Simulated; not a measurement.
A set of 12 reactions (substitution), with CCSD(T)/CBS values in kJ/mol:

| reaction | ΔE |
| --- | --- |
| `FC/C=C/C(F)F` + `C[SiH2]O` → `C[SiH2]OC(F)F` + `C=CCF` | 3.8 |
| `C#C[CH2][GaH][CH3]` + HCl → `[CH3][GaH][CH2]Cl` + `C#C` | 52.3 |
| `N[SiH2][CH2][AlH2]` + HCl → `N[SiH2]CCl` + `[AlH3]` | 87.8 |
| `CBCCCl` + `[CH3][SnH]([F])[SH]` → `C[S][SnH]([CH3])[F]` + `BCCCl` | 67.3 |
| `CSCCN` + `CC(C)N` → `CNC(C)C` + `NCCS` | 29.3 |
| `[SnH3][CH]1O[SiH2]1` + H₂Se → `[SeH]C1O[SiH2]1` + `[SnH4]` | 24.2 |
| `BCO[SiH2][SiH3]` + `[SH][InH2]` → `[SiH3][SiH2]OC[S][InH2]` + BH₃ | 28.8 |
| `O=C(Cl)c1ccc(Cl)cc1` + CH₃OH → `COC(=O)c1ccc(Cl)cc1` + HCl | -59.3 |
| `N/C(F)=N/CF` + `O[SiH2]O` → `O[SiH2]OCF` + `N=C(N)F` | 6.1 |
| `C#C[CH2][GaH][CH3]` + `N[AsH][SiH3]` → `C#CN[AsH][SiH3]` + `[CH3][GaH][CH3]` | 42.6 |
| `CC(N)C=N` + `[SH][SnH3]` → `N=C[S][SnH3]` + `CCN` | 13.7 |
| `[CH3][SnH]([CH3])[Cl]` + `OC(O)(O)S` → `COC(O)(O)S` + `[CH3][SnH2][Cl]` | 86.1 |

Isolated molecules relaxed with PBE0-D4/def2-TZVP; ΔE leaves out vibrations. CCSD(T)/CBS is the MP2 limit (def2-TZVPP, def2-QZVPP) plus CCSD(T) − MP2 in def2-TZVPP, frozen cores. This one scheme is used for every species. Double bonds are as drawn, so ΔE can hold a change between cis and trans. DFT in def2-TZVPP. B3LYP here is the variant with VWN-RPA as its local correlation; programs differ in this. Elements past krypton have def2 core potentials. For As, Ga, In, Se, Sn outer-core shells are correlated without core-valence functions, which leaves a few kJ/mol of doubt a bond. Scalar relativity is left out up to krypton. Each species was taken in one conformer, which may not be the lowest. Close contacts that the SMILES don't draw, and that count in the energies: Cl···Ga 2.74 Å in `[CH3][GaH][CH2]Cl`; In···O 2.46 Å in `[SiH3][SiH2]OC[S][InH2]`.

Give the mean, mean absolute and largest difference (level minus CCSD(T)/CBS, kJ/mol) for: PBE-D4, r2SCAN-D4, B3LYP-D4, ωB97M-V, r2SCAN, HF/def2-TZVPP, MP2/def2-TZVPP, CCSD/def2-TZVPP, CCSD(T)/def2-TZVPP, MP2/def2-QZVPP, SCS-MP2/def2-QZVPP, HF/CBS(def2), MP2/CBS(def2), CCSD/CBS(def2). (An estimate is asked.)

The program gave:
```csv
level,mean,mean absolute,largest
PBE-D4,-0.9,8.0,18.7
r2SCAN-D4,-0.7,6.8,18.3
B3LYP-D4,-2.6,6.9,16.0
ωB97M-V,-1.3,4.7,11.7
r2SCAN,-0.3,7.1,22.1
HF/def2-TZVPP,-3.1,12.6,41.8
MP2/def2-TZVPP,1.0,2.5,7.2
CCSD/def2-TZVPP,-0.3,5.0,14.1
CCSD(T)/def2-TZVPP,-0.9,3.4,6.6
MP2/def2-QZVPP,1.5,3.2,6.3
SCS-MP2/def2-QZVPP,-0.4,1.5,-3.4
HF/CBS(def2),-2.9,12.4,42.1
MP2/CBS(def2),1.9,4.0,8.8
CCSD/CBS(def2),0.6,1.9,7.5
```

The largest T1 diagnostic in the set is 0.015, for `[SnH3][CH]1O[SiH2]1` (customary mark 0.02).

CCSD(T)/CBS is a level of theory with its own doubt, and the functionals carry their triple-zeta basis error, so these figures describe this set and don't rank the functionals.

Wall-clock times of runs on species here (2 to 18 atoms): PBE-D4/def2-TZVPP single point (45 runs), 0.25 to 7 s each on 2 to 4 threads, plus one NVIDIA H100 GPU for 4 of the runs; r2SCAN-D4/def2-TZVPP single point (45 runs), 0.6 to 7.5 s each on 2 to 4 threads, plus one NVIDIA H100 GPU for 4 of the runs; MP2/def2-QZVPP single point (35 runs), 4.4 to 57 s each on 2 to 4 threads, plus one NVIDIA H100 GPU for 4 of the runs; PBE0-D4/def2-TZVP vibrational analysis (40 runs), 1.5 s to 5.2 min each on 2 to 4 threads, plus one NVIDIA H100 GPU for 3 of the runs. They ran on various AMD EPYC, Arm Neoverse and Intel Xeon processors (where recorded). Some hosts and some GPUs were shared, so the times are rough. The program was a development build.
